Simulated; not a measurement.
Reactions of `C[SiH](C)[AlH][Cl]`.

Program: an electronic-structure code. Geometries: PBE0-D4/def2-TZVP. ΔE: electronic, gas phase. CCSD(T)/CBS adds triple-zeta CCSD(T) − MP2 to the extrapolated MP2 energy (def2 sets, frozen cores). This one scheme is used for every species. Functionals use def2-TZVPP. def2 core potentials past Kr. For Ge, W outer-core shells are correlated without core-valence functions, which leaves a few kJ/mol of doubt a bond. Scalar relativity is left out up to krypton. One conformer a species, not always the lowest.

| reaction | CCSD(T)/CBS(def2) (kJ/mol) |
| --- | --- |
| `C[SiH](C)[AlH][Cl]` + `OBS` → `SB[O][AlH][Cl]` + `C[SiH2]C` | -149 |
| `C[SiH](C)[AlH][Cl]` + `C#C[SiH3]` → `C#C[SiH2][AlH][Cl]` + `C[SiH2]C` | ? |
| `C[SiH](C)[AlH][Cl]` + `[NH]=[W](=[NH])([NH2])[F]` → `C[SiH](N)[AlH][Cl]` + `[CH3][W](=[NH])(=[NH])[F]` | 33 |
| `C[SiH](C)[AlH][Cl]` + `Cl[SiH2][NH][GeH3]` → `C[SiH](C)[N]([GeH3])[SiH2]Cl` + `[AlH2][Cl]` | -75 |
| `C[SiH](C)[AlH][Cl]` + `N[SiH](O)F` → `C[SiH](N)[AlH][Cl]` + `C[SiH](O)F` | 23 |
| `C[SiH](C)[AlH][Cl]` + CH₃OH → `C[O][AlH][Cl]` + `C[SiH2]C` | -144 |
| `C[SiH](C)[AlH][Cl]` + dimethylamine → `CN(C)[SiH](C)C` + `[AlH2][Cl]` | ? |

(1) Fill in the missing values. (Estimate.)

Largest T1 diagnostic: 0.020, for `[CH3][W](=[NH])(=[NH])[F]`.

## Answers

(1) The program gave: `C[SiH](C)[AlH][Cl]` + `C#C[SiH3]` → `C#C[SiH2][AlH][Cl]` + `C[SiH2]C`: -7.5 kJ/mol; `C[SiH](C)[AlH][Cl]` + dimethylamine → `CN(C)[SiH](C)C` + `[AlH2][Cl]`: -52.7 kJ/mol.

Wall-clock times of runs on species here (4 to 19 atoms): PBE0-D4/def2-TZVPP single point (18 runs), 0.5 to 11 s each on 2 to 4 threads, plus one NVIDIA H100 GPU for 2 of the runs; PBE0-D4/def2-TZVP vibrational analysis (14 runs), 2.9 s to 3.2 min each on 2 to 4 threads. They ran on AMD EPYC 7R13 or Arm Neoverse V1 (where recorded). Some hosts and some GPUs were shared, and the program was a development build.
